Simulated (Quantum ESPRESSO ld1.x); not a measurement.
Values are calculated unless marked as measured or tabulated.
Ac LXIX, configuration [Ar] 3d3 (the NIST ground configuration). Code: ld1.x of Quantum ESPRESSO 7.5. Model: scalar-relativistic Kohn-Sham, LDA (Slater exchange, Perdew-Zunger correlation), spin-polarised, spherical densities, point nucleus; open shells are filled with parallel spins first.

Radial electron density D(r) = 4 pi r^2 rho(r):

| r (bohr) | D(r) (e/bohr) | spin D(r) |
|---|---|---|
| 0.0006999 | 11.43 | -0.000377 |
| 0.0007766 | 13.21 | -0.000434 |
| 0.0008686 | 15.40 | -0.000505 |
| 0.0009638 | 17.72 | -0.000579 |
| 0.001078 | 20.58 | -0.000670 |
| 0.001196 | 23.59 | -0.000766 |
| 0.001327 | 26.98 | -0.000872 |
| 0.001485 | 31.09 | -0.001000 |
| 0.001647 | 35.35 | -0.00113 |
| 0.001842 | 40.45 | -0.00129 |
| 0.002044 | 45.67 | -0.00144 |
| 0.002287 | 51.81 | -0.00162 |
| 0.002537 | 57.98 | -0.00180 |
| 0.002815 | 64.56 | -0.00199 |
| 0.003149 | 72.04 | -0.00219 |
| 0.003494 | 79.26 | -0.00238 |
| 0.003908 | 87.19 | -0.00257 |
| 0.004337 | 94.52 | -0.00273 |
| 0.004851 | 102.2 | -0.00287 |
| 0.005382 | 108.8 | -0.00295 |
| 0.005972 | 114.7 | -0.00295 |
| 0.00668 | 120.0 | -0.00280 |
| 0.007412 | 123.7 | -0.00246 |
| 0.008291 | 126.1 | -0.00172 |
| 0.009199 | 126.8 | -0.000455 |
| 0.01029 | 125.8 | 0.00196 |
| 0.01142 | 123.5 | 0.00586 |
| 0.01267 | 120.3 | 0.0124 |
| 0.01417 | 116.4 | 0.0246 |
| 0.01572 | 113.1 | 0.0436 |
| 0.01759 | 110.9 | 0.0780 |
| 0.01951 | 111.0 | 0.131 |
| 0.02183 | 114.0 | 0.223 |
| 0.02422 | 119.8 | 0.360 |
| 0.02687 | 128.2 | 0.572 |
| 0.03006 | 139.1 | 0.923 |
| 0.03335 | 149.3 | 1.41 |
| 0.0373 | 157.9 | 2.18 |
| 0.04139 | 161.6 | 3.19 |
| 0.0463 | 159.1 | 4.68 |
| 0.05137 | 150.2 | 6.50 |
| 0.057 | 136.1 | 8.77 |
| 0.06376 | 117.7 | 11.7 |
| 0.07075 | 101.2 | 14.8 |
| 0.07913 | 88.09 | 18.1 |
| 0.08781 | 82.44 | 21.0 |
| 0.09821 | 83.40 | 23.4 |
| 0.109 | 88.27 | 24.5 |
| 0.1209 | 92.89 | 24.2 |
| 0.1352 | 93.04 | 22.2 |
| 0.1501 | 86.18 | 19.1 |
| 0.1679 | 71.57 | 14.8 |
| 0.1863 | 54.07 | 10.7 |
| 0.2083 | 35.19 | 6.75 |
| 0.2312 | 20.76 | 3.94 |
| 0.2565 | 10.70 | 2.03 |
| 0.2869 | 4.447 | 0.861 |
| 0.3183 | 1.664 | 0.332 |
| 0.3561 | 0.4732 | 0.0988 |
| 0.3951 | 0.1202 | 0.0265 |
| 0.4419 | 0.02159 | 0.00510 |
| 0.4903 | 0.003424 | 0.000872 |

D(r) has 3 maxima, at r = 0.00913, 0.0421, 0.129 bohr, and minima at 0.0185, 0.0914 bohr, inside which lie 1.87, 10.84 electrons.

The run behind this took 2 s on one thread (processor not recorded).
